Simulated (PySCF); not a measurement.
## Fm (fermium, neutral) across methods

[Rn] 5f12 7s2, one real determinant. Calculation: PySCF 2.14, in cc-pVTZ-X2C; the spin-free X2C one-electron Hamiltonian (Gaussian nucleus).

```csv
method,E (hartree),mean ε 5f β (eV),mean ε 7s α (eV),mean ε 7s β (eV),Σ⟨r²⟩ (bohr²),⟨S²⟩
PBE0,-34728.21,-6.403,-4.592,-4.512,88.49,2.002
UHF,-34718.05895,-11.780,-5.522,-5.454,92.32,2.004
PBE,-34729.48,-4.358,-4.055,-3.968,88.14,2.002
LDA,-34709.37,-4.464,-4.259,-4.174,87.20,2.001
```

Q: Estimate the same row for r2SCAN.

A: E (hartree) = -34727.92; mean ε 5f β (eV) = -4.588; mean ε 7s α (eV) = -4.147; mean ε 7s β (eV) = -4.052; Σ⟨r²⟩ (bohr²) = 88.66; ⟨S²⟩ = 2.004.

⟨L²⟩ = 24.04 against 30 for a pure H term, so this real determinant mixes terms. Spin-orbit coupling, absent here, splits the open shell strongly.

Time and hardware: 5 timed runs behind this needed 8.1 to 92 s of wall time each (median 20 s), on one thread of Arm Neoverse V2. The hosts were shared, so the times are rough. Work shared with other runs, such as the integrals, isn't counted.
